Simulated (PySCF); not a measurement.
Precursor series Zr OCH3-H. Isolated molecules, 0 K electronic values unless said otherwise. One relaxed conformer stands for each flexible species; it need not be the lowest. In the def2 sets, heavy atoms carry core potentials. All members: neutral, multiplicity 1. Level: TPSSh-D3(BJ)/def2-TZVP // BP86-D3(BJ)/def2-SVP (PySCF), beside PBE-D3(BJ)/def2-TZVP // BP86-D3(BJ)/def2-SVP (PySCF) at the same geometries.  Orbital energies are measured against the vacuum level.

```json
[
 {"species": "[Zr(H)4]", "LUMO, PBE (eV)": "-3.52", "LUMO, TPSSh-D3(BJ) (eV)": "-2.90"},
 {"species": "[Zr(OCH3)(H)3]", "LUMO, PBE (eV)": "-2.56", "LUMO, TPSSh-D3(BJ) (eV)": "-2.02"},
 {"species": "[Zr(OCH3)2(H)2]", "LUMO, PBE (eV)": "-2.10", "LUMO, TPSSh-D3(BJ) (eV)": "-1.56"},
 {"species": "[Zr(OCH3)3(H)]", "LUMO, PBE (eV)": "-1.04", "LUMO, TPSSh-D3(BJ) (eV)": "withheld"},
 {"species": "[Zr(OCH3)4]", "LUMO, PBE (eV)": "-0.54", "LUMO, TPSSh-D3(BJ) (eV)": "-0.07"}
]
```

### Question
Fit y = a + b·x, y being the LUMO at the first level, to the 4 complete rows by least squares, with x = the PBE value in eV. Give a, b and the rms residual, and predict the withheld value.

### Answer
Means of the 4 rows: x̄ = -2.18, ȳ = -1.6375 eV. Σ(x − x̄)² = 4.636 and Σ(x − x̄)(y − ȳ) = 4.414, so b = 0.952 and a = ȳ − b·x̄ = 0.438 eV. The rms residual is 0.013 eV. At x = -1.04 the line gives -0.55 eV. The run for [Zr(OCH3)3(H)] gave -0.53 eV, so the line is off by 0.02 eV, within twice the rms residual.

Codes: PySCF.
